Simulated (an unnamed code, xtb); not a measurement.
One start relaxed at several levels (xtb for GFN2-xTB, else the unnamed code in def2-TZVP; the unnamed code runs unrestricted): Cl4HSi2 (intended: SMILES Cl[SiH][Si](Cl)(Cl)Cl), flat 2D drawing taken as the geometry.

```xyz
7

Cl    -1.5217    -1.3783     1.9914
Si     0.1381    -0.9224     0.8144
Si     0.0280     0.6117    -0.5937
Cl    -0.0820     2.1456    -2.0017
Cl     2.0080     0.2524    -1.1398
Cl    -1.9521     0.9709    -0.0475
H      1.3817    -1.6799     0.9768
```
Charge 0, spin multiplicity 2.

The start has about Cs symmetry, which a relaxation tends to keep; saddle points are then followed down their imaginary modes, and whether a run stops on one can hang on numerical noise. Bonds are judged by distance (1.2 times the sum of covalent radii, 1.32 for bridging hydrogen, 1.5 where pieces are held stiffly; atoms across a flat four-ring of two O, N, S or halogen bridges, and doubly bridged s-block atoms, are not joined).

The multiplicity alone is fixed; the levels may sit in different spatial states.

```tsv
level	first stationary point	lowering from it (kcal/mol)	final structure	point group	Cl–Si bonds (Å)	Si–Si bonds (Å)	Si–H bonds (Å)	lowest mode (cm⁻¹)	rough cost (core-s, shared machine)
GFN2-xTB	minimum	0.0	same bonds	C1	2.017 to 2.040	2.298	1.466	25	-
PBE	saddle of order 2, 160i, 75i cm⁻¹	42.1	same bonds	C1	2.055 to 2.068	2.345	1.501	29	700
PBE0	saddle of order 2, 131i, 44i cm⁻¹	47.2	same bonds	C1	2.038 to 2.051	2.332	1.489	30	2000
```

GFN2-xTB: The run left the plane of its flat start without a push: numerical noise or an electronic solution of lower symmetry broke it.
GFN2-xTB: This xTB method has no spin polarisation; the multiplicity only sets the occupations.
PBE, PBE0: At the end point <S²> = 0.75.
